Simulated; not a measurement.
P2+, 13 electrons, occupied as [He] 2s2 2p5 3s2 3p1 4s1 (not the ground configuration). Calculated with a radial shooting solver on a logarithmic mesh with Libxc functionals: Dirac Kohn-Sham, OLYP, spin-unpolarised, spherical densities, finite nucleus; open shells fill j = l - 1/2 first; Fermi nuclear charge, rms radius 3.1889 fm.

Normalised radial functions P(r) = r R(r) (large component), r in bohr:

```
   r/bohr * 2s1/2, o 2p3/2 (the largest magnitude, 1.47, reaches the edge; | marks zero, & curves that meet)
 0.008321                             o   *
  0.01083                             o    *
    0.014                             o      *
  0.01822                             |o      *
  0.02373                             |o        *
  0.03065                             | o        *
  0.03991                             | o         *
  0.05156                             |   o        *
  0.06714                             |     o     *
  0.08742                             |       o *
   0.1129                             |     *     o
    0.147                            *|               o
   0.1899                    *        |                   o
   0.2473           *                 |                       o
   0.3221    *                        |                         o
    0.416  *                          |                        o
   0.5417     *                       |                     o
   0.6998           *                 |               o
   0.9112                   *         |        o
    1.186                         *   |   o
    1.533                            *| o
    1.996                             &
    2.578                             &
    3.357                             &
    4.371                             &
    5.646                             &
    7.352                             &
    9.497                             &
    12.37                             &
```

2s1/2: eigenvalue -226.87 eV, 1 radial node at r = 0.141 bohr, <r> = 0.505 bohr, 90 % of the charge inside 0.788 bohr. 2p3/2: eigenvalue -178.40 eV, 0 radial nodes, <r> = 0.465 bohr, 90 % of the charge inside 0.770 bohr.

Cost: the run behind this took 0.07 s (wall time) on one thread (processor not recorded).
